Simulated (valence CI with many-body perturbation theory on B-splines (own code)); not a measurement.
Values are calculated unless marked as measured or tabulated.
**Fm94+: what each term of the Hamiltonian does**

Level of theory: configuration interaction combined with many-body perturbation theory (CI+MBPT): four valence electrons over a frozen Dirac-Fock core [He], radial functions for each j: 11 s, 11 p, 9 d, 7 f, 5 g, 2 h, 1 i, with the one-electron correlation potential Σ1, the two-electron term Σ2, the three-electron term Σ3, Breit, model QED; selected CI, second order for the rest (own B-spline code, finite nucleus).

The last digits are not significant, and no measured levels were compared; by estimate large intervals hold to a few tenths of a per cent, small ones and those within an open d or f shell to about a per cent. Among the levels kept, up to 320 cm⁻¹ of a level comes from second order outside the variational space, and about a tenth of that is noise between levels of different J, which matters for small intervals.

Each rung adds one term. CI alone is the Dirac-Coulomb CI over the frozen core; QED comes last and gives the full result, which names the levels. Energies are above (2s^2 2p1/2^2) J=0 on the same rung, in × 10³ cm⁻¹.

Levels are named by their leading jj configuration (3d3/2^4 stands for four electrons in 3d with j = 3/2), which in mixed levels can hold well under half, so a name can repeat and another be missing. Letters in brackets count levels of one name in rising energy.

```tsv
Level	CI alone	Σ1	Σ2	Σ3	Breit	QED	Full
(2s^2 2p1/2 2p3/2) J=1	49679	+5.01	+0.04	-1.10	-661.66	+10.10	49032
(2s^2 2p1/2 2p3/2) J=2	49964	+5.01	+0.18	-1.38	-831.48	+10.16	49146
(2s 2p1/2^2 2p3/2) J=2	53867	-0.39	-3.77	-1.78	-303.59	-426.31	53131
(2s 2p1/2^2 2p3/2) J=1	54886	-0.39	-5.29	-2.87	-216.91	-427.18	54233
(2s^2 2p3/2^2) J=2	100057	+10.00	+0.13	-2.19	-1326.8	+14.62	98753
(2s^2 2p3/2^2) J=0	100673	+10.01	+0.91	-2.65	-1135.8	+14.21	99559
(2s 2p1/2 2p3/2^2) J=2 [a]	103222	+4.63	-1.95	-2.14	-892.43	-417.79	101913
(2s 2p1/2 2p3/2^2) J=3	103865	+4.63	-2.35	-2.50	-1179.7	-417.71	102267
(2s 2p1/2 2p3/2^2) J=0	104375	+4.64	-1.35	-2.76	-726.88	-418.55	103230
(2s 2p1/2 2p3/2^2) J=1 [a]	104781	+4.63	-4.71	-3.34	-861.10	-418.87	103498
(2s 2p1/2 2p3/2^2) J=2 [b]	104947	+4.63	-4.14	-3.40	-1014.3	-418.79	103511
(2s 2p1/2 2p3/2^2) J=1 [b]	104854	+4.63	-2.92	-3.08	-860.42	-418.60	103574
(2p1/2^2 2p3/2^2) J=2	109179	-0.71	-8.51	-3.85	-469.63	-849.85	107846
(2p1/2^2 2p3/2^2) J=0	109805	-0.70	-7.84	-3.88	-277.48	-850.21	108665
(2s 2p3/2^3) J=2	154306	+9.69	-1.55	-3.10	-1489.4	-409.68	152411
(2s 2p3/2^3) J=1	155322	+9.70	-3.09	-3.64	-1405.5	-410.55	153509
(2p1/2 2p3/2^3) J=1	159112	+4.25	-5.97	-3.80	-998.59	-848.85	157259
(2p1/2 2p3/2^3) J=2	159395	+4.25	-5.57	-3.80	-1167.7	-848.79	157373
(2s^2 2p1/2 3s) J=0	178756	+6.86	+1.35	-2.66	-861.81	+67.74	177968
(2s^2 2p1/2 3s) J=1	178818	+6.88	+1.07	-2.66	-900.65	+68.82	177992
(2s^2 2p1/2 3p1/2) J=1	179945	+5.61	+0.81	-2.66	-784.38	-60.93	179103
(2s^2 2p1/2 3p1/2) J=0	180589	+5.59	-0.23	-2.66	-701.76	-63.38	179827
(2s 2p1/2^2 3s) J=1	182593	+1.46	-2.60	-3.02	-389.27	-369.39	181830
(2s 2p1/2^2 3s) J=0	183091	+1.50	-1.81	-3.02	-349.99	-368.96	182369
(2s 2p1/2^2 3p1/2) J=1	183870	+0.19	-3.22	-3.02	-271.37	-498.67	183094
(2s 2p1/2^2 3p1/2) J=0	183836	+0.20	-2.92	-3.02	-202.92	-497.91	183130
(2s^2 2p1/2 3p3/2) J=2	194905	+6.82	+0.32	-2.66	-956.91	-53.57	193899
(2s^2 2p1/2 3p3/2) J=1	194874	+6.82	+0.37	-2.66	-907.86	-53.63	193917
(2s^2 2p1/2 3d3/2) J=2	195679	+7.19	+0.67	-2.60	-949.58	-77.37	194658
(2s^2 2p1/2 3d3/2) J=1	195940	+7.17	+1.16	-2.60	-977.99	-77.96	194890
(2s 2p1/2^2 3p3/2) J=2	198678	+1.74	-2.95	-2.99	-594.50	-343.46	197736
```

The middle columns are the shifts that each term adds.

**Question.** How does the ionisation energy move along the ladder, and which term matters most?

**Answer.** CI alone 38571, + Σ1 38572, + Σ2 38572, + Σ3 38572, + Breit 38446, + QED 38436 eV. The largest step is Breit, -126 eV. NIST lists 38400 ± 400 eV (theoretical).

The calculation behind this took 3.1 min on one thread of Arm Neoverse V1. The host was shared with other jobs, which can slow a run.
